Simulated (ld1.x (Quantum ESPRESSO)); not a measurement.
# How hard is this H ultrasoft potential?

ld1.x (Quantum ESPRESSO) 7.5 input, shortened:

```
&input
   title='H', zed=1., rel=2, dft='PZ', iswitch=3,
   config='1s0.5 2p-2', rel_dist='average'
 /
 &inputp
   pseudotype=3, tm=.true., lloc=-1, rcloc=1.20,
   nlcc=.false.,
   which_augfun='PSQ', rmatch_augfun_nc=.true.
 /
4
1S  1  0   0.50   0.00  1.15  1.30  0.0
1S  1  0   0.00   0.30  1.15  1.30  0.0
2P  2  1  -2.00   0.10  0.85  1.10  0.0
2P  2  1  -2.00   1.30  0.85  1.10  0.0
 &test
   configts(1)='1s0.5'
 /
```

Open shells are filled in proportion to 2j + 1 (rel_dist='average').

The pseudo-atom Hamiltonian at the reference potential is diagonalised in spherical Bessel functions j_l(qr) that vanish at 20 bohr, with q² up to the cutoff. All-electron valence levels (Ry): 1s -0.9067.

Problem. How do the lowest levels (Ry) of each channel move with the cutoff, and are there ghosts?

Solution.

| cutoff (Ry) | s #1 | p1/2 #1 | p3/2 #1 | d #1 | d #2 | f #1 | Σ f·Δε (mRy) |
| --- | --- | --- | --- | --- | --- | --- | --- |
| 8 | -0.8676 | -0.1159 | -0.1159 | -0.0088 | 0.0853 | 0.0428 | 19.5 |
| 10 | -0.8829 | -0.1161 | -0.1160 | -0.0088 | 0.0853 | 0.0428 | 11.9 |
| 12 | -0.8929 | -0.1161 | -0.1161 | -0.0088 | 0.0853 | 0.0428 | 6.9 |
| 15 | -0.8990 | -0.1162 | -0.1162 | -0.0088 | 0.0853 | 0.0428 | 3.8 |
| 18 | -0.9039 | -0.1162 | -0.1162 | -0.0088 | 0.0853 | 0.0428 | 1.4 |
| 21 | -0.9053 | -0.1163 | -0.1162 | -0.0088 | 0.0853 | 0.0428 | 0.7 |
| 25 | -0.9061 | -0.1163 | -0.1163 | -0.0088 | 0.0853 | 0.0428 | 0.3 |
| 30 | -0.9065 | -0.1163 | -0.1163 | -0.0088 | 0.0853 | 0.0428 | 0.1 |
| 400 | -0.9067 | -0.1163 | -0.1163 | -0.0088 | 0.0853 | 0.0428 | 0.0 |

Result: no extra level below or beside the all-electron valence levels (s, p1/2, p3/2, d, f tested); 10 mRy is reached at 12 Ry and 1 mRy at 21 Ry.

Timing: the calculation behind this took 0.64 s of wall time on one thread (processor not recorded).
